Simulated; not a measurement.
CHFGeO, SMILES `O=[CH][Ge][F]` (excited triplet) (charge 0, multiplicity 3). This triplet is an excited state, 1.13 eV above the relaxed singlet at the level frozen-core CCSD(T)/cc-pVTZ.

Cartesian coordinates (Å):
```xyz
5

O     -1.8262    -0.5716     0.1974
C     -0.7478    -0.1143    -0.0463
Ge     1.0772    -0.5531     0.8292
F      2.0111     0.5857    -0.1711
H     -0.5143     0.6533    -0.8092
```
Charge 0, spin multiplicity 3.

Task: Give the natural occupations of the active orbitals, the CASSCF energy and the corrected energy for the program with frozen-core SC-NEVPT2@CASSCF(6e,6o)/cc-pVTZ // B3LYP-D3(BJ)/def2-TZVP.

Result: 
```json
{
 "natural_occupations": "1.96, 1.94, 1.01, 1.00, 0.06, 0.02",
 "CASSCF energy": "-2288.2497 Ha",
 "corrected_energy": "-2288.9725 Ha"
}
```
